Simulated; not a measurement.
Fractional charge and spin in the 6s shell of astatine: the spin-up occupation runs from 0 to 1 and the spin-down occupation from 0 to 1; the fullest corner is At3+, [Xe] 4f14 5d10 6p(up 1, down 1) 6s(up 1, down 1). All-electron calculation, scalar-relativistic Kohn-Sham, PBE, spin-polarised, spherical densities, finite nucleus; Fermi nuclear charge, rms radius of each element as measured or else 0.836 A^(1/3) + 0.57 fm. Program: a radial shooting solver on a logarithmic mesh with Libxc functionals. Energy (eV) minus the two flat planes that join the four corners (they meet along the diagonal where the two added fractions sum to one electron); zero is where a piecewise linear energy would lie.

down \ up       0    0.25     0.5    0.75       1
0           0.000  -1.088  -1.448  -1.084   0.000
0.25       -1.088  -1.383  -0.957   0.186  -1.043
0.5        -1.448  -0.957   0.249  -0.922  -1.388
0.75       -1.084   0.186  -0.922  -1.329  -1.038
1           0.000  -1.043  -1.388  -1.038   0.000

Corners above the fullest one (they belong to At4+ and the next ion): (up 1, down 0) 52.761 eV, (up 0, down 1) 52.761 eV, (up 0, down 0) 117.86 eV. With half an added electron in each spin the energy lies 0.249 eV from the planes, and with half an added electron in spin up alone -1.448 eV. The planes are only a guide here: the flat-plane condition holds for ground states with one frontier orbital, while this shell lies below other occupied shells, so the corners above the fullest one are inner-hole states and not the ground states of those ions.

Timing: 15 timed runs behind this took 0.3 to 0.32 s of wall time each (median 0.31 s), on one thread (processor not recorded).
